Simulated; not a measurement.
Molecular dynamics of H7N3Si

input.yaml

```yaml
crystal:
  periodic: [false, false, false]
  atoms:
    - { symbol: Si, position_ang: [-0.011195, -0.019519, -0.058844] }
    - { symbol: H, position_ang: [0.027135, -0.244188, 1.419867] }
    - { symbol: "N", position_ang: [1.661655, 0.147359, -0.485976] }
    - { symbol: H, position_ang: [2.367293, -0.379526, 0.018671] }
    - { symbol: H, position_ang: [1.938689, 0.297411, -1.451727] }
    - { symbol: "N", position_ang: [-0.75168, 1.394207, -0.718193] }
    - { symbol: H, position_ang: [-1.762203, 1.483625, -0.717656] }
    - { symbol: H, position_ang: [-0.292241, 2.294549, -0.631386] }
    - { symbol: "N", position_ang: [-1.001735, -1.320805, -0.636911] }
    - { symbol: H, position_ang: [-0.983003, -2.218006, -0.162835] }
    - { symbol: H, position_ang: [-1.186914, -1.435106, -1.629109] }
basis:
  gaussian: { orbitals: def2-SVP }
hamiltonian:
  xc: b3lyp
  dispersion: d4
md:
  timestep: 0.5
  n_steps: 150
  ensemble: nvt_nose_hoover
  temperature: 300.0
  initial_velocities: maxwell_boltzmann
  seed: 694111
  nose_hoover: { tau: 100.0, chain_length: 3 }
```

Command:

```bash
$ dft run input.yaml --threads 2 --pin off --max-ram 3072MiB --backend cpu --events-out ev --progress --plain --runs-dir out
```

It starts from a relaxed structure.

Output, in part (step lines, the closing report, with atoms numbered from 0):

```
md step     0: t =     0.00 fs  T =   300.0 K  F+E_penalty+E_count = -12459.00495921 eV  E_kin = 0.349002 eV  conserved = -12458.65595721 eV  (24 SCF iters)
[... lines left out ...]
Total energy: -12458.81886150 eV, -457.8531482692 hartree
Atom 0 at    -0.020240    -0.004221    -0.047045 Å, force     0.310898    -0.151748    -0.134832 eV/Å
Atom 1 at     0.061904    -0.007737     1.424053 Å, force    -0.198546    -0.496244     0.437582 eV/Å
Atom 2 at     1.651223     0.149107    -0.483049 Å, force    -0.289909     0.531464    -2.050719 eV/Å
Atom 3 at     2.248689    -0.502759    -0.039219 Å, force     0.946137    -0.848665     0.761203 eV/Å
Atom 4 at     1.847773     0.070465    -1.510938 Å, force    -0.227147     0.213964     1.098958 eV/Å
Atom 5 at    -0.754669     1.383108    -0.707998 Å, force    -0.692347    -0.033090    -0.410648 eV/Å
Atom 6 at    -1.744419     1.479978    -0.531181 Å, force    -0.290365     0.137910    -0.120579 eV/Å
Atom 7 at    -0.305505     2.277497    -0.744213 Å, force     0.383516     0.463668     0.060260 eV/Å
Atom 8 at    -0.932526    -1.343313    -0.670759 Å, force    -0.177664    -0.222908     0.418275 eV/Å
Atom 9 at    -1.229306    -2.185245    -0.173950 Å, force     0.222923     0.369220    -0.105604 eV/Å
Atom 10 at    -1.293586    -1.316987    -1.619455 Å, force     0.012504     0.036430     0.046105 eV/Å
Dipole moment:    -0.165590    -0.195024    -0.164225 e Å
```

The steps, from the saved trajectory:

| time (fs) | T (K) | potential energy less start (eV) | conserved less start (meV/atom) |
| --- | --- | --- | --- |
| 0.0 | 300 | 0.000 | 0.00 |
| 2.5 | 171 | 0.153 | 0.32 |
| 5.0 | 217 | 0.097 | 0.03 |
| 7.5 | 85 | 0.254 | 0.33 |
| 10.0 | 140 | 0.188 | 0.11 |
| 12.5 | 90 | 0.248 | 0.26 |
| 15.0 | 166 | 0.158 | 0.10 |
| 17.5 | 170 | 0.155 | 0.16 |
| 20.0 | 152 | 0.178 | 0.22 |
| 22.5 | 157 | 0.172 | 0.14 |
| 25.0 | 82 | 0.261 | 0.27 |
| 27.5 | 130 | 0.204 | 0.06 |
| 30.0 | 65 | 0.283 | 0.31 |
| 32.5 | 187 | 0.140 | 0.06 |
| 35.0 | 137 | 0.202 | 0.32 |
| 37.5 | 233 | 0.090 | 0.08 |
| 40.0 | 168 | 0.171 | 0.27 |
| 42.5 | 206 | 0.127 | 0.10 |
| 45.0 | 151 | 0.194 | 0.22 |
| 47.5 | 159 | 0.187 | 0.18 |
| 50.0 | 142 | 0.209 | 0.21 |
| 52.5 | 150 | 0.202 | 0.21 |
| 55.0 | 184 | 0.163 | 0.13 |
| 57.5 | 142 | 0.218 | 0.26 |
| 60.0 | 181 | 0.173 | 0.14 |
| 62.5 | 143 | 0.222 | 0.29 |
| 65.0 | 203 | 0.154 | 0.11 |
| 67.5 | 136 | 0.237 | 0.30 |
| 70.0 | 198 | 0.166 | 0.11 |
| 72.5 | 139 | 0.241 | 0.28 |
| 75.0 | 187 | 0.186 | 0.14 |

The run went to its last step. The conserved energy stayed within 0.36 meV per atom of its start (net change 0.14 meV per atom), so the integration is sound. The mean temperature of the second half is 44 % below the set value. A run of 0.075 ps of so small a system gives no equilibrium averages.

The same pairs are bonded in the first frame and the last. Pairs count as bonded within 1.25 times the sum of covalent radii (0.12 Å more for H–H).

Last frame:

```xyz
11
Properties=species:S:1:pos:R:3
Si -0.020 -0.004 -0.047
H 0.062 -0.008 1.424
N 1.651 0.149 -0.483
H 2.249 -0.503 -0.039
H 1.848 0.070 -1.511
N -0.755 1.383 -0.708
H -1.744 1.480 -0.531
H -0.305 2.277 -0.744
N -0.932 -1.343 -0.671
H -1.229 -2.185 -0.174
H -1.294 -1.317 -1.619
```

The run took 3.8 min on 2 threads of Arm Neoverse V2, on a shared host, peak memory 0.19 GiB.
